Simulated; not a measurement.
The einsteinium ion Es3+, configuration [Rn] 5f8.75 7p1.25 (fractional occupations, a model configuration). Calculated with a radial shooting solver on a logarithmic mesh with Libxc functionals: Dirac Kohn-Sham, PBE, spin-unpolarised, spherical densities, finite nucleus; open shells are shared between the two j in proportion to 2j + 1; Fermi nuclear charge, rms radius 5.85 fm (estimated from 0.836 A^(1/3) + 0.57 fm).

Normalised radial functions P(r) = r R(r) (large component), r in bohr:

```
   r/bohr * 5f7/2 (the largest magnitude, 1.05, reaches the edge; | marks zero)
0.0005948                             *
0.0008192                             *
 0.001119                             *
 0.001541                             *
 0.002122                             *
 0.002923                             *
 0.003993                             *
 0.005499                             *
 0.007573                             *
  0.01043                             *
  0.01425                             *
  0.01962                             *
  0.02702                             *
  0.03721                             *
  0.05083                             |*
     0.07                             |  *
   0.0964                             |     *
   0.1328                             |         *
   0.1814                             |             *
   0.2498                             |            *
    0.344                             |   *
   0.4737                  *          |
   0.6471      *                      |
   0.8912  *                          |
    1.227        *                    |
     1.69                *            |
    2.309                       *     |
     3.18                           * |
    4.379                             *
     6.03                             *
    8.238                             *
    11.35                             *
```

5f7/2: eigenvalue -42.889 eV, 1 radial node at r = 0.380 bohr, <r> = 1.06 bohr, 90 % of the charge inside 1.66 bohr.

Cost: the calculation behind this needed 0.28 s (wall time) on one thread (processor not recorded).
